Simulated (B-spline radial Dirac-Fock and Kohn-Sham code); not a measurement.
## Auger decay of the 2p3/2 hole in Lr³⁺

System: lawrencium as Lr³⁺, [Rn] 5f14.

The run's input, task.json:

```json
{"items": [{
  "Z": 103,
  "q": 3,
  "cfg": [[1, 0, 2], [2, 0, 2], [2, 1, 6], [3, 0, 2], [3, 1, 6], [3, 2, 10], [4, 0, 2], [4, 1, 6], [4, 2, 10], [4, 3, 14], [5, 0, 2], [5, 1, 6], [5, 2, 10], [5, 3, 14], [6, 0, 2], [6, 1, 6]],
  "A": 266,
  "rrms": 5.9465,
  "do": ["binding", "quiet", "decay"],
  "holes": ["K", "L1", "L2", "L3", "M1", "M2", "M3", "M4", "M5", "N1", "N2", "N3", "N4", "N5", "N6", "N7"]
}]}
```

Run with: `python xray_run.py task.json out`

Model: one-electron (LDA, Dirac) transition rates at Dirac-Fock energies. Program: a radial B-spline solver. Kinetic energies are configuration averages from the vacuum level; the two-hole energies are estimated from single-hole states.

| transition | kinetic energy (eV) | width (meV) | share (%) |
| --- | --- | --- | --- |
| L3-M1M3 | 8432.8 | 170 | 3.2 |
| L3-M2M3 | 8870.4 | 292 | 5.6 |
| L3-M1M5 | 9405.5 | 76.9 | 1.5 |
| L3-M2M5 | 9850.1 | 82.8 | 1.6 |
| L3-M3M3 | 10488.8 | 299 | 5.7 |
| L3-M3M4 | 11172.5 | 344 | 6.6 |
| L3-M3M5 | 11479.9 | 407 | 7.8 |
| L3-M4M5 | 12151.0 | 885 | 16.9 |
| L3-M5M5 | 12455.2 | 537 | 10.3 |
| L3-M3N3 | 14880.5 | 131 | 2.5 |
| L3-M3N4 | 15208.1 | 84.2 | 1.6 |
| L3-M3N5 | 15288.1 | 98.2 | 1.9 |
| L3-M5N3 | 15869.4 | 74.2 | 1.4 |
| L3-M4N5 | 15978.0 | 151 | 2.9 |
| L3-M5N4 | 16197.6 | 183 | 3.5 |
| L3-M5N5 | 16278.9 | 212 | 4.1 |

The listed channels hold 77 % of the non-radiative rate. Summed by principal shells, of 5.23 eV in all: LMM 60.9 %, LMN 28.0 %, LMO 6.2 %, LNN 2.9 %, LNO 1.3 %, LMP 0.4 %.

Values without a named source are computed, but for edge energies of neutral atoms, which are taken from tables.
